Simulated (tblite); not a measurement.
C7H6NS (doublet state).
Z-matrix (Å and degrees, GFN2-xTB geometry), rows numbered from 1:
```
S 
C   1  1.6155
C   2  1.4871  1  123.92
C   3  1.5142  2  106.96  1   104.20
C   4  1.3700  3  122.77  2    90.99
C   5  1.3670  4  122.93  3  -178.58
N   6  1.3266  5  118.70  4     1.51
C   7  1.3155  6  120.58  5    -1.16
C   8  1.3844  7  123.53  6     0.24
H   2  1.0858  1  119.78  3   176.41
H   3  1.0916  2  110.29  1  -137.04
H   3  1.0905  2  110.08  1   -15.17
H   6  1.0788  5  124.36  4  -179.04
H   8  1.0819  7  115.54  6  -179.96
H   9  1.0801  4  121.13  3    -2.13
```

Structure optimised with GFN2-xTB, isolated species. This method treats the open shell by occupation alone, without spin polarisation.

Take the most abundant isotopes and a rigid rotor. The values belong to one conformer with, in the numbering `[S:1]=[CH:2][CH2:3][c:4]1[c:5][cH:6][n:7][cH:8][cH:9]1`, S1–C2–C3–C4 104°, C2–C3–C4–C5 91°.

Task: Give the principal moments of inertia and the rotational constants in MHz.

Result: Ia = 137.33, Ib = 662.58, Ic = 729.78 u·Å²; 505379 MHz·u·Å²/I gives A = 3680, B = 762.7, C = 692.5 MHz.

Task: Classify the top.

Result: A near-prolate asymmetric top: κ = (2 × 762.7 − 3680 − 692.5)/(3680 − 692.5) = -0.95.

Task: Is it planar, by Δ = Ic − Ia − Ib?

Result: Not planar: Δ = Ic − Ia − Ib = -70.13 u·Å². For a rigid frame Δ = −2 Σ m c², so Σ m c² = 35.07 u·Å² lies off the ab plane: 7.78 from hydrogen and 27.28 from heavier atoms. The atom farthest from that plane is 1.76 Å away.

Task: Where do the levels up to J = 2 lie, in MHz?

Result: Above 0(0,0):
J = 1: 1(0,1) 1455, 1(1,1) 4373, 1(1,0) 4443
J = 2: 2(0,2) 4364, 2(1,2) 7213, 2(1,1) 7424, 2(2,1) 16176, 2(2,0) 16177

Task: Estimate the classical rotational partition function at 200 K, 298.15 K and 500 K.

Result: Point group C1, symmetry number σ = 1; q = (√π/σ)·√((kT/h)³/(ABC)), k/h = 20836.6 MHz/K: 342000 at 200 K, 622000 at 298.15 K, 1350000 at 500 K.

For this open shell read J as N, the rotation without spin; fine and hyperfine splittings come on top. Its GFN2-xTB frequencies are all real (lowest 22 cm⁻¹). No vibrational averaging or centrifugal distortion is included, and the geometry carries the error of its method.

These are computed values.

Wall-clock times with 15 atoms in the input: GFN2-xTB geometry optimisation, 0.47 s; GFN2-xTB harmonic vibrations run, 0.55 s. They ran on one thread of Arm Neoverse V1. Each time covers all that its run computed. The hosts were shared with other jobs.
